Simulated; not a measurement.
Compare A (`B[SiH](C)S`) with its isomer B (`[SiH3]CBS`).

Computed with an electronic-structure code on PBE0-D4/def2-TZVP structures; ΔE is electronic, products minus reactants. CCSD(T)/CBS is the MP2 limit (def2-TZVPP, def2-QZVPP) plus CCSD(T) − MP2 in def2-TZVPP, frozen cores. Functionals use def2-TZVPP. B3LYP here is the variant with VWN-RPA as its local correlation; programs differ in this. Each species was taken in one conformer, which may not be the lowest.

A:

Z-matrix (Å, degrees):
```
Si
C 1 1.874
S 1 2.149 2 111.2
B 1 2.008 2 114.1 3 121.8
H 1 1.497 2 108.3 3 -120.6
H 2 1.093 1 110.1 3 179.6
H 2 1.092 1 110.9 3 -60.2
H 2 1.092 1 110.8 3 60.0
H 3 1.344 1 95.7 2 -53.9
H 4 1.195 1 122.8 2 -139.9
H 4 1.197 1 119.8 2 42.2
```

B:

```xyz
11

Si    0.1117   -0.8485    1.2256
C     0.7689    0.0746   -0.2835
B    -0.2194    1.2041   -0.6572
S    -1.5763    1.0390   -1.8007
H    -1.1382   -1.5716    0.8729
H     1.1203   -1.8360    1.6944
H    -0.1802    0.0962    2.3353
H     0.9075   -0.6758   -1.0679
H     1.7466    0.4707    0.0086
H    -0.1704    2.2794   -0.1354
H    -1.3706   -0.2321   -2.1920
```

(1) Which isomer does CCSD(T)/CBS put lower? Give the gap. (Estimate.)

(2) Give E(B) − E(A) in kcal/mol with B3LYP-D4, B3LYP, MP2/def2-TZVPP, ωB97M-V, LDA (SPW92), PBE-D4, B2PLYP. (An estimate is asked.)

(3) Does the order hold for the free energy at 298.15 K (harmonic terms from PBE0-D4)? (An estimate is asked.)

Largest T1 diagnostic: 0.013.

## Answers

(1) The program gave: B, by 18.7 kcal/mol.

(2) The calculation gave: B3LYP-D4 -19.2, B3LYP -19.1, MP2/def2-TZVPP -20.7, ωB97M-V -19.7, LDA (SPW92) -23.2, PBE-D4 -19.7, B2PLYP -19.6. None reverses the order clearly.

(3) The calculation gave: Yes: G(B) − G(A) = -18.3 kcal/mol, for one conformer each. Modes under 60 cm⁻¹, often nearly free rotors, make the harmonic entropy too high.

In def2-TZVPP, CCSD(T) changes the Hartree–Fock value by −3.2 kcal/mol (the triples alone add −0.8 kcal/mol) and MP2 changes it by −4.2 kcal/mol. Leaving LDA and LC-ωPBE aside and taking each functional with its dispersion term where it has one, the values, not all of them listed here, spread over 1.4 kcal/mol, from r2SCAN-D4 to ωB97X-V. LDA lies −3.6 kcal/mol from PBE without D4.

Wall times of runs on species here (11 atoms): PBE-D4/def2-TZVPP single point (2 runs), 4.2 to 7 s each; PBE0-D4/def2-TZVPP single point (2 runs), 4.9 to 8.5 s each; r2SCAN-D4/def2-TZVPP single point (2 runs), 8 to 13 s each; wB97M-V/def2-TZVPP single point (2 runs), 19 to 31 s each; PBE0-D4/def2-TZVP relaxation (2 runs), 56 s to 1.8 min each; CCSD(T)/def2-TZVPP single point (2 runs), 7.6 to 13 min each. They ran on 2 threads of Arm Neoverse N1 or Arm Neoverse V1. The hosts were shared, and the program was a development build.
